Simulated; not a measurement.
`COBBr` + H–F → `FBBr` + CH₃OH at 500 K and 1 bar (ligand exchange at a B–O bond).

Gas-phase electronic energies from the program, PBE0-D4/def2-TZVP geometries. CCSD(T)/CBS is the MP2 limit (def2-TZVPP, def2-QZVPP) plus CCSD(T) − MP2 in def2-TZVPP, frozen cores. This one scheme is used for every species. For Br outer-core shells are correlated without core-valence functions, which leaves a few kJ/mol of doubt a bond. Scalar relativity is left out up to krypton. Each species was taken in one conformer, which may not be the lowest.

```json
{"species": "`COBBr`", "CCSD(T)/CBS energy (Eh)": "-2713.81497", "H − E (kJ/mol)": "182.3", "S (J/(mol·K))": "359.7"}
{"species": "H–F", "CCSD(T)/CBS energy (Eh)": "-100.39570", "H − E (kJ/mol)": "39.4", "S (J/(mol·K))": "188.7"}
{"species": "`FBBr`", "CCSD(T)/CBS energy (Eh)": "-2698.59010", "H − E (kJ/mol)": "64.0", "S (J/(mol·K))": "301.5"}
{"species": "CH₃OH", "CCSD(T)/CBS energy (Eh)": "-115.61712", "H − E (kJ/mol)": "157.0", "S (J/(mol·K))": "265.4"}
```

H − E and S are ideal-gas, rigid-rotor, harmonic terms from PBE0-D4/def2-TZVP, for one conformer and one mirror image of each species. 1 Eh = 2625.50 kJ/mol, R = 8.31446 J/(mol·K).

**Question.** By hand: ΔE, ΔH, ΔS and ΔG.

**Answer.** ΔE = (-2698.59010) + (-115.61712) − (-2713.81497) − (-100.39570) = 0.00345 Eh = 9.1 kJ/mol. Δ(H − E) = 64.0 + 157.0 − 182.3 − 39.4 = -0.7, so ΔH = 8.4 kJ/mol. ΔS = 301.5 + 265.4 − 359.7 − 188.7 = 18.5 J/(mol·K). ΔG = 8.4 − 500 × (18.5)/1000 = -0.8 kJ/mol.

**Question.** By hand: the equilibrium constant, and the temperature at which ΔG would vanish if ΔH and ΔS stayed fixed.

**Answer.** log₁₀ K = −ΔG/(RT ln 10) = 0.1. ΔG = 0 at ΔH/ΔS = 454 K, though so small a ΔH makes that figure unsure.

TΔS isn't small against ΔH here. The sign of ΔG lies within the doubt. A doubt of 5 kJ/mol in ΔE shifts log₁₀ K by 0.5 here. Other conformers and mirror images would add mixing entropy, several J/(mol·K) or more a flexible species. These are equilibria of isolated gas molecules and say nothing of rates. Largest T1 diagnostic: 0.011 (customary marks: 0.02 for closed shells, 0.045 for open ones).

Wall-clock times of runs on species here (2 to 8 atoms): PBE0-D4/def2-TZVPP single point (4 runs), 0.15 to 2.8 s each on 2 threads; PBE0-D4/def2-TZVP relaxation (4 runs), 0.76 to 22 s each on 2 threads; MP2/def2-QZVPP single point, 9 s on 2 threads; CCSD(T)/def2-QZVPP single point (3 runs), 0.75 to 87 s each on 2 threads, plus one NVIDIA H100 GPU for one of the runs; CCSD(T)/def2-TZVPP single point (4 runs), 0.25 to 37 s each on 2 threads; PBE0-D4/def2-TZVP vibrational analysis (4 runs), 1.2 to 65 s each on 2 threads. The processor wasn't recorded. Some GPUs were shared with other jobs. The program was a development build.
